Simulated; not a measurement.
Reactions of BFH$_{2}$OSi, SMILES `FB1O[SiH2]1`.

Computed with an electronic-structure code on PBE0-D4/def2-TZVP structures; ΔE is electronic, products minus reactants. CCSD(T)/CBS is the MP2 limit (def2-TZVPP, def2-QZVPP) plus CCSD(T) − MP2 in def2-TZVPP, frozen cores. This one scheme is used for every species. Double bonds are as drawn, so ΔE can hold a change between cis and trans. Elements past krypton have def2 core potentials. For Ga, Ge, I, Sn outer-core shells are correlated without core-valence functions, which leaves a few kJ/mol of doubt a bond. Scalar relativity is left out up to krypton. One conformer a species, not always the lowest.

```csv
reaction,MP2/CBS(def2) (kJ/mol)
`FB1O[SiH2]1` + NH₃ → `NB1O[SiH2]1` + H–F,17
`FB1O[SiH2]1` + `O/C=C(/F)I` → `OB1O[SiH2]1` + `F/C=C(/F)I`,42
`FB1O[SiH2]1` + `[F][SnH]([Cl])[O]C(F)(F)F` → `ClB1O[SiH2]1` + `[F][SnH]([F])[O]C(F)(F)F`,80
`FB1O[SiH2]1` + H₂O → `OB1O[SiH2]1` + H–F,6
`FB1O[SiH2]1` + GeH₄ → `[GeH3][B]1O[SiH2]1` + H–F,120
`FB1O[SiH2]1` + H₂ → `B1O[SiH2]1` + H–F,110
`FB1O[SiH2]1` + HCl → `ClB1O[SiH2]1` + H–F,36
`FB1O[SiH2]1` + CH₄ → `CB1O[SiH2]1` + H–F,116
`FB1O[SiH2]1` + `C[O][Ga]([NH2])[F]` → `NB1O[SiH2]1` + `C[O][Ga]([F])[F]`,-6
`FB1O[SiH2]1` → `F[SiH]1BO1`,-11
```

(1) Give the CCSD(T)/CBS values in the same order. (Estimate.)

Largest T1 diagnostic: 0.017, for `B1O[SiH2]1`.

Answers

(1) The program gave: 21, 37, 81, 8, 120, 107, 43, 117, -5, -9 kJ/mol.

Wall times of runs on species here (2 to 9 atoms): CCSD(T)/def2-QZVPP single point (7 runs), 0.15 to 33 s each on 2 threads; PBE0-D4/def2-TZVP vibrational analysis (17 runs), 0.15 s to 5.2 min each on 2 to 4 threads. They ran on various AMD EPYC, Arm Neoverse and Intel Xeon processors (where recorded). Some hosts were shared, so the times are rough. The program was a development build.
